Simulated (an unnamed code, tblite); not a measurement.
Forces on Rh(CCH)(CO)4 (C6HO4Rh) at its r2SCAN-D4/def2-SVP geometry. Charge 0, multiplicity 1.

In the def2 sets Rh takes a core potential; there is no spin–orbit coupling. The xTB rows come from tblite.

GFN1-xTB (tblite), largest force 1.97 eV/Å:

```xyz
12
positions Å, forces eV/Å
Rh    0.233    0.014    0.484    0.409    0.025    0.847
C    -0.641   -0.040   -1.331   -0.856   -0.053   -1.777
C    -1.171   -0.072   -2.431    0.690    0.042    1.433
H    -1.637   -0.101   -3.399    0.253    0.016    0.525
C     1.070    0.065    2.221    0.344    0.021    0.715
O     1.566    0.095    3.251   -0.684   -0.041   -1.420
C     0.537    1.896    0.054    0.093    1.268   -0.526
O     0.668    2.980   -0.285   -0.150   -1.295    0.421
C     1.426   -1.333   -0.278    0.695   -0.919   -0.751
O     2.071   -2.113   -0.809   -0.764    0.933    0.650
C    -1.530   -0.536    1.122   -1.307   -0.379    0.198
O    -2.592   -0.856    1.400    1.276    0.383   -0.317
```

GFN2-xTB (tblite), largest force 1.75 eV/Å:

```
Rh 0.329 0.020 0.683
C -0.760 -0.047 -1.577
C 0.516 0.032 1.072
H 0.352 0.022 0.730
C -0.168 -0.011 -0.348
O -0.222 -0.013 -0.460
C 0.005 0.105 -0.049
O -0.072 -0.351 0.047
C 0.055 -0.076 -0.068
O -0.238 0.249 0.109
C -0.110 -0.031 0.011
O 0.312 0.101 -0.151
```

PBE-D4/def2-TZVP (unnamed code), largest force 0.43 eV/Å:

```
Rh 0.015 0.001 0.031
C -0.172 -0.011 -0.356
C 0.098 0.006 0.204
H 0.057 0.004 0.117
C -0.174 -0.011 -0.361
O 0.187 0.012 0.389
C -0.039 -0.315 0.097
O 0.052 0.394 -0.115
C -0.189 0.227 0.152
O 0.238 -0.283 -0.185
C 0.308 0.093 -0.082
O -0.382 -0.116 0.109
```

Wall time with 12 atoms in the input: PBE-D4/def2-TZVP single point in the unnamed code, 12 s on 4 threads, on Arm Neoverse N1. Time covers all that its run computed. The hosts were shared, so times are rough. The unnamed code was a development build.
